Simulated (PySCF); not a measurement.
# Radial density of Rn (radon, neutral)

TPSS, [Xe] 4f14 5d10 6s1 6p6 7s1, high-spin 3S determinant (an excited configuration). Calculation: PySCF 2.14, in aug-cc-pwCVDZ-PP with ECP60MDF; a scalar-relativistic core potential. This is the valence pseudo-density: the core potential removes the inner electrons and smooths the orbitals near the nucleus.

```json
{"r (bohr)": "0.00486", "4πr²ρ (e/bohr)": "1.140e-05", "4πr²(ρα − ρβ)": "0.0000"}
{"r (bohr)": "0.00817", "4πr²ρ (e/bohr)": "3.145e-05", "4πr²(ρα − ρβ)": "0.0000"}
{"r (bohr)": "0.0137", "4πr²ρ (e/bohr)": "8.297e-05", "4πr²(ρα − ρβ)": "0.0000"}
{"r (bohr)": "0.0231", "4πr²ρ (e/bohr)": "0.0001939", "4πr²(ρα − ρβ)": "0.0000"}
{"r (bohr)": "0.0389", "4πr²ρ (e/bohr)": "0.0003392", "4πr²(ρα − ρβ)": "0.0001"}
{"r (bohr)": "0.0654", "4πr²ρ (e/bohr)": "0.0004603", "4πr²(ρα − ρβ)": "0.0001"}
{"r (bohr)": "0.110", "4πr²ρ (e/bohr)": "0.002020", "4πr²(ρα − ρβ)": "0.0001"}
{"r (bohr)": "0.185", "4πr²ρ (e/bohr)": "0.02220", "4πr²(ρα − ρβ)": "0.0003"}
{"r (bohr)": "0.311", "4πr²ρ (e/bohr)": "0.4478", "4πr²(ρα − ρβ)": "0.0128"}
{"r (bohr)": "0.524", "4πr²ρ (e/bohr)": "9.481", "4πr²(ρα − ρβ)": "0.2095"}
{"r (bohr)": "0.881", "4πr²ρ (e/bohr)": "24.73", "4πr²(ρα − ρβ)": "-0.0307"}
{"r (bohr)": "1.48", "4πr²ρ (e/bohr)": "8.198", "4πr²(ρα − ρβ)": "0.8199"}
{"r (bohr)": "2.49", "4πr²ρ (e/bohr)": "3.203", "4πr²(ρα − ρβ)": "0.3012"}
{"r (bohr)": "4.19", "4πr²ρ (e/bohr)": "0.6203", "4πr²(ρα − ρβ)": "0.2951"}
{"r (bohr)": "7.05", "4πr²ρ (e/bohr)": "0.07752", "4πr²(ρα − ρβ)": "0.0763"}
{"r (bohr)": "11.9", "4πr²ρ (e/bohr)": "6.283e-05", "4πr²(ρα − ρβ)": "0.0001"}
```

Energies and moments cover only the electrons outside the core potential. Spin-orbit coupling, which splits the p, d and f shells strongly at this Z, is absent. The outer electron is Rydberg-like, and this basis confines it to a smaller radius and binds it less than a complete one would.

Task: Where is the radial spin density 4πr²(ρα − ρβ) most negative, and why is it negative at all?

Result: Around r = 0.881 bohr, down to -0.0307 e/bohr: exchange with the open shell polarises the paired shells in an unrestricted calculation.
